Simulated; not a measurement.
The numbers below are computed, except where a source is named.
All-electron atom: the americium ion Am80+ in [Ne] 3s2 3p3. Code: a radial shooting solver on a logarithmic mesh with Libxc functionals. Model: scalar-relativistic Kohn-Sham, r2SCAN, spin-polarised, spherical densities, finite nucleus; open shells are filled with parallel spins first (spin-orbit coupling, left out, can overturn this in heavy ions); meta-GGA in the generalised Kohn-Sham scheme; Fermi nuclear charge, rms radius 5.9048 fm.

Normalised radial functions P(r) = r R(r), r in bohr:

| r | 3p up |
|---|---|
| 0.001384 | 0.0439 |
| 0.001717 | 0.0617 |
| 0.002114 | 0.0855 |
| 0.002624 | 0.1198 |
| 0.003256 | 0.1671 |
| 0.004009 | 0.2292 |
| 0.004976 | 0.3161 |
| 0.006176 | 0.4320 |
| 0.007604 | 0.5767 |
| 0.009437 | 0.7661 |
| 0.01171 | 0.9957 |
| 0.01442 | 1.2471 |
| 0.0179 | 1.5176 |
| 0.02221 | 1.7528 |
| 0.02735 | 1.8788 |
| 0.03394 | 1.8117 |
| 0.04212 | 1.4423 |
| 0.05186 | 0.7395 |
| 0.06437 | -0.3192 |
| 0.07989 | -1.5299 |
| 0.09836 | -2.5250 |
| 0.1221 | -3.0216 |
| 0.1515 | -2.7871 |
| 0.1865 | -2.0227 |
| 0.2315 | -1.0958 |
| 0.2873 | -0.4251 |
| 0.3538 | -0.1170 |
| 0.4391 | -0.0190 |

3p up: eigenvalue -11283.0 eV, 1 radial node at r = 0.0606 bohr, <r> = 0.134 bohr, 90 % of the charge inside 0.199 bohr.

The calculation behind this took 0.12 s (wall time) on one thread (processor not recorded).
